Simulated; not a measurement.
All-electron atom: Rh III in [Kr] 4d6 5p1 (not the ground configuration).

Method: scalar-relativistic Kohn-Sham, PBEsol, spin-polarised, spherical densities, finite nucleus; open shells are filled with parallel spins first (spin-orbit coupling, left out, can overturn this in heavy ions); Fermi nuclear charge, rms radius 4.4945 fm; computed with a radial shooting solver on a logarithmic mesh with Libxc functionals.

Energy parts (hartree):
| part | energy |
|---|---|
| total | -4780.29660 |
| kinetic | 4950.31414 |
| electron-nucleus | -11499.47901 |
| Hartree | 1904.17756 |
| exchange-correlation | -135.30929 |

Orbitals (lengths in bohr, moments of r in powers of bohr):
orbital,occ.,eigenvalue (hartree),<r^4>
1s up,1,-847.1313,5.374e-06
1s down,1,-847.1305,5.374e-06
2s up,1,-123.6989,0.0009708
2s down,1,-123.6733,0.0009706
2p up,3,-110.9859,0.0006952
2p down,3,-110.9659,0.0006949
3s up,1,-22.92285,0.04710
3s down,1,-22.90765,0.04700
3p up,3,-18.74575,0.05093
3p down,3,-18.72864,0.05077
3d up,5,-12.06390,0.05110
3d down,5,-12.03905,0.05082
4s up,1,-4.05806,1.728
4s down,1,-3.94558,1.709
4p up,3,-2.86926,2.639
4p down,3,-2.75115,2.616
4d up,5,-1.16870,9.314
4d down,1,-1.04583,9.810
5p up,1,-0.60171,155.5
5p down,0,-0.52239,176.6

The highest occupied level is 5p up at -16.373 eV. Spin moment in Bohr magnetons: 5. The density falls to 0.001 e/bohr^3 at r = 4.04 bohr. The electron density at the nucleus is 1.236e+05 e/bohr^3 (large components only). The spin density at the nucleus is -3.408 e/bohr^3 (1s -0.151, 2s -1.238, 3s 0.365, 4s -2.384). Summed over all electrons, <r^2> = 36.99 bohr^2, which gives a Langevin (diamagnetic) susceptibility term of -29.3 x 10^-6 cm^3/mol.

Run time: the calculation behind this took 0.4 s of wall time on one thread (processor not recorded).
